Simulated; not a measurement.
`CCB(C)O` + CH₃SH → `CCSC` + `CBO`  (substitution at a C–B bond)

Isolated molecules relaxed with PBE0-D4/def2-TZVP; ΔE leaves out vibrations. CCSD(T)/CBS is the MP2 limit (def2-TZVPP, def2-QZVPP) plus CCSD(T) − MP2 in def2-TZVPP, frozen cores. This one scheme is used for every species. Functionals use def2-TZVPP. HSE06 is defined as in plane-wave codes. Each species was taken in one conformer, which may not be the lowest.

`CCB(C)O`:

Cartesian coordinates in Å:
```
C 1.564 1.067 0.475
C 0.159 0.513 0.674
B -0.363 -0.507 -0.414
C -1.828 -1.069 -0.390
O 0.444 -0.923 -1.430
H 2.316 0.270 0.467
H 1.852 1.760 1.268
H 1.652 1.614 -0.470
H 0.087 0.013 1.650
H -0.566 1.334 0.745
H -1.944 -1.971 -0.995
H -2.507 -0.312 -0.803
H -2.183 -1.271 0.624
H 1.316 -0.519 -1.401
```

CH₃SH:

Z-matrix (Å, degrees):
```
C
S 1 1.806
H 1 1.089 2 111.5
H 1 1.089 2 111.5 3 -123.8
H 1 1.090 2 106.2 3 118.1
H 2 1.342 1 97.1 3 61.9
```

`CCSC`:

Z-matrix (Å, degrees):
```
C
C 1 1.516
H 1 1.092 2 111.5
H 1 1.094 2 110.5 3 119.5
H 1 1.091 2 110.8 3 -120.3
S 2 1.805 1 114.8 3 62.9
H 2 1.094 1 111.2 3 -60.8
H 2 1.093 1 110.6 3 -179.4
C 6 1.797 2 100.6 1 -68.9
H 9 1.092 6 111.0 2 -57.6
H 9 1.090 6 106.8 2 -175.7
H 9 1.091 6 112.1 2 65.7
```

`CBO`:

Z-matrix (Å, degrees):
```
C
B 1 1.559
H 1 1.096 2 110.2
H 1 1.092 2 113.4 3 122.1
H 1 1.096 2 110.2 3 -115.8
O 2 1.357 1 119.4 3 -122.1
H 2 1.207 1 121.8 3 57.8
H 6 0.960 2 113.1 1 180.0
```

| level | ΔE (kJ/mol) |
| --- | --- |
| PBE0-D4 | 40.1 |
| BHLYP-D4 | 39.1 |
| ωB97M-V | 41.0 |
| HSE06 | 40.5 |

Problem. What does CCSD(T)/CBS give? (An estimate is asked.)

Solution. Computed: +38.8 kJ/mol. The listed levels differ from it by 1.3, 0.3, 2.2, 1.7 kJ/mol.

Largest T1 diagnostic among the species: 0.012.

Leaving LDA and LC-ωPBE aside and taking each functional with its dispersion term where it has one, the values, not all of them listed here, spread over 8.6 kJ/mol, from BLYP-D4 to B97M-V. LDA lies +5.0 kJ/mol from PBE without D4. From BLYP to BHLYP (50 % exact exchange), in def2-TZVPP and without D4, ΔE moves by +3.9 kJ/mol. At CCSD(T), def2-SVP lies +4.5 kJ/mol from the extrapolated value and def2-TZVPP +2.5 kJ/mol.

CCSD(T)/CBS has its own doubt, a few kJ/mol and more with outer-core shells, so smaller differences from it don't rank the levels.

Wall times of runs on species here (6 to 14 atoms): LC-wPBE/def2-TZVPP single point (2 runs), 0.4 to 2 s each on 4 threads; BHLYP-D4/def2-TZVPP single point (4 runs), 0.4 to 3.1 s each on 2 to 4 threads; CCSD(T)/def2-SVP single point (4 runs), 0.2 to 8 s each on 2 to 4 threads; PBE0-D4/def2-TZVP relaxation (4 runs), 2.7 to 35 s each on 2 to 4 threads; MP2/def2-QZVPP single point (3 runs), 9 to 31 s each on 2 to 4 threads; PBE0-D4/def2-TZVP vibrational analysis (4 runs), 7.5 s to 3.1 min each on 2 to 4 threads. They ran on various Arm Neoverse and Intel Xeon processors (where recorded). Some hosts were shared, and the program was a development build.
